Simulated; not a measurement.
Reaction (cleavage of the Ge–Si bond): `[GeH3][SiH]1CS1` + `[GeH3][SeH]` → `[GeH3][Se][GeH3]` + `C1[SiH2]S1`

Calculated with an electronic-structure code (gas phase, PBE0-D4/def2-TZVP geometries, no zero-point term in ΔE). CBS: MP2 limit from def2 TZ/QZ plus the TZ coupled-cluster correction, frozen cores. For Ge, Se outer-core shells are correlated without core-valence functions, which leaves a few kJ/mol of doubt a bond. Scalar relativity is left out up to krypton.

| species | CCSD(T)/CBS(def2) energy (Eh) |
| --- | --- |
| `[GeH3][SiH]1CS1` | -2804.62548 |
| `[GeH3][SeH]` | -4479.23116 |
| `[GeH3][Se][GeH3]` | -6556.56757 |
| `C1[SiH2]S1` | -727.30403 |

Task: Work out ΔE.

Result: ΔE = (-6556.56757) + (-727.30403) − (-2804.62548) − (-4479.23116) = -0.01496 Eh = -9.4 kcal/mol.

Largest T1 diagnostic among the species: 0.013.

From PBE to PBE0 (25 % exact exchange), in def2-TZVPP and without D4, ΔE moves by −1.1 kcal/mol. In def2-TZVPP, CCSD(T) changes the Hartree–Fock value by +3.1 kcal/mol (the triples alone add +0.2 kcal/mol) and MP2 changes it by +1.6 kcal/mol.

Wall times of runs on species here (6 to 10 atoms): PBE0-D4/def2-TZVPP single point (4 runs), 2.5 to 4.5 s each; CCSD(T)/def2-TZVPP single point (4 runs), 29 s to 3.1 min each. They ran on 2 to 4 threads of various AMD EPYC and Arm Neoverse processors. The hosts were shared with other jobs. The program was a development build.
